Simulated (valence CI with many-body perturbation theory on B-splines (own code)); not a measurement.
Basis-set convergence for Rg⁶⁺

Calculated by valence CI with perturbative core correlation (CI+MBPT): five valence electrons over a frozen Dirac-Fock core [Rn] 5f14, radial functions for each j: 7 s, 7 p, 8 d, 6 f, 4 g, 1 h, with the one-electron correlation potential Σ1, the two-electron term Σ2, the three-electron term Σ3, Breit, model QED; selected CI, second order for the rest, scaled by the run's own slope (own B-spline code, finite nucleus).

No measured levels were compared; by estimate terms of the open shell hold to 2 to 4 % of their energy, and close levels can change places; different configurations can be misplaced against each other by 1,000 to 8,000 cm⁻¹. Among the levels kept, up to 1400 cm⁻¹ of a level comes from second order outside the variational space, and about a tenth of that is noise between levels of different J, which matters for small intervals. Only levels of the ground parity were solved; by the run's estimate the other parity begins above the list, which can be wrong where configurations are misplaced. The start configuration was taken from a lighter ion of the sequence.

The reference run has the lowest level (6d3/2^4 6d5/2) J=5/2 and an ionisation energy of 82.3269 eV. Its largest variational space holds 19999 state functions.

Levels are named by their leading jj configuration (3d3/2^4 stands for four electrons in 3d with j = 3/2), which in mixed levels can hold well under half, so a name can repeat and another be missing. Letters in brackets count levels of one name in rising energy.

Changed runs:
A. basis 6 s, 6 p, 5 d, 5 f, 1 g
B. basis 5 s, 5 p, 4 d, 4 f

Excitation energies of the reference run in cm⁻¹, and shifts in cm⁻¹:

| Level | Reference | A | B |
| --- | --- | --- | --- |
| (6d3/2^3 6d5/2^2) J=5/2 [a] | 19826 | -89 | +66 |
| (6d3/2^3 6d5/2^2) J=7/2 [a] | 30634 | +45 | +928 |
| (6d3/2^3 6d5/2^2) J=3/2 [a] | 30800 | +10 | +543 |
| (6d3/2^3 6d5/2^2) J=11/2 | 33830 | +151 | +1230 |
| (6d3/2^3 6d5/2^2) J=1/2 | 33862 | -88 | +69 |
| (6d3/2^3 6d5/2^2) J=9/2 | 36210 | +102 | +1306 |
| (6d3/2^3 6d5/2^2) J=5/2 [b] | 36323 | +20 | +986 |
| (6d3/2^3 6d5/2^2) J=7/2 [b] | 42626 | +160 | +1611 |
| (6d3/2^4 7s) J=1/2 | 48941 | -158 | -48 |
| (6d3/2^2 6d5/2^3) J=5/2 [a] | 49890 | -64 | +383 |
| (6d3/2^3 6d5/2^2) J=3/2 [b] | 50476 | +142 | +1137 |
| (6d3/2^2 6d5/2^3) J=7/2 [a] | 55798 | -61 | +864 |
| Ionisation energy (eV) | 82.3269 | -0.0778 | -0.1856 |

Cost: 3 timed runs behind this took 1.8 to 4.4 min of wall time each, on one thread of Arm Neoverse V2. The hosts were shared with other jobs.
